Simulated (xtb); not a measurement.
A geometry relaxed with GFN2-xTB run with xtb, charge 0, multiplicity 1:

```xyz
13

C     -2.0149    -0.9627    -0.0209
C     -1.0900    -1.1571     0.8986
C      0.2200    -0.4296     0.9522
O      0.3503     0.4846    -0.0906
Si     1.5700     1.4848    -0.4425
H     -1.8682    -0.2443    -0.8089
H     -2.9420    -1.5092    -0.0206
H     -1.2228    -1.8761     1.6961
H      1.0398    -1.1629     0.9119
H      0.3024     0.0906     1.9186
H      2.8130     0.7458    -0.6911
H      1.0163     2.1129    -1.6302
H      1.8260     2.4232     0.6561
```

**Question.** Write the SMILES and the bond lengths and angles.

**Answer.** `C=CCO[SiH3]`
Bonds (Å): C1–C2 1.319, C1–H6 1.076, C1–H7 1.076, C2–C3 1.499, C2–H8 1.082, C3–O4 1.393, C3–H9 1.101, C3–H10 1.101, O4–Si5 1.616, Si5–H11 1.467, Si5–H12 1.453, Si5–H13 1.467. Angles (°): C2–C1–H6 120.9, C2–C1–H7 122.0, H6–C1–H7 117.2, C1–C2–C3 124.5, C1–C2–H8 121.7, C3–C2–H8 113.8, C2–C3–O4 111.9, C2–C3–H9 109.0, C2–C3–H10 109.0, O4–C3–H9 109.9, O4–C3–H10 109.9, H9–C3–H10 106.9, C3–O4–Si5 129.8, O4–Si5–H11 111.4, O4–Si5–H12 99.1, O4–Si5–H13 111.4, H11–Si5–H12 113.7, H11–Si5–H13 107.5, H12–Si5–H13 113.7.
